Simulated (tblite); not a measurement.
**Question.** Write Cartesian coordinates for `CSc1[nH]ncp1` as optimised with GFN2-xTB.

**Answer.** 
```
atom  x, y, z in Å
C1    -2.3576   -0.5009    0.3820
S2    -1.4173    1.0308    0.6018
C3     0.1989    0.4054    0.3997
N4     1.2380    1.2621    0.4964
N5     2.4465    0.7500    0.3382
C6     2.3633   -0.5312    0.1138
P7     0.7438   -1.2202    0.0785
H8    -3.4066   -0.2446    0.4921
H9    -2.1642   -0.8996   -0.6104
H10   -2.0564   -1.2135    1.1452
H11    1.1431    2.2517    0.6781
H12    3.2696   -1.0905   -0.0351
```

Any rigid rotation of these coordinates is as good. Atoms count from 1 in this order. Of the pairs four or more bonds apart, P7···H10 is among the closest relative to their van der Waals radii: 3.00 Å, 100 % of the sum of Bondi's values. N4 (pyrrole-type nitrogen) is planar (angles 124.2°, 119.1° and 116.7°, sum 360.0°, 0.00 Å off the plane of its three neighbours). The 5-membered ring C3–N4–N5–C6–P7 has internal angles of 85.4° to 116.7° (sum 540°, against 540° for a flat polygon); it is planar, 0.00 Å rms from its mean plane, widest ring torsion 0°. The 2 C–S bonds span 1.745 Å (S2–C3, drawn single) to 1.811 Å (C1–S2, drawn single), a spread of 0.066 Å.

Bonds between heavy atoms (Å): C1–S2 1.811, S2–C3 1.745, C3–N4 1.350, N4–N5 1.322, N5–C6 1.303, C6–P7 1.760, C3–P7 1.744.

Structure optimised with GFN2-xTB, isolated species.

Point group: Cs (every atom within 0.08 Å of its image). Its GFN2-xTB frequencies are all real (lowest 60 cm⁻¹). The numbers are those of one conformer (C1–S2–C3–N4 180°).

The numbers are calculated, not measured.
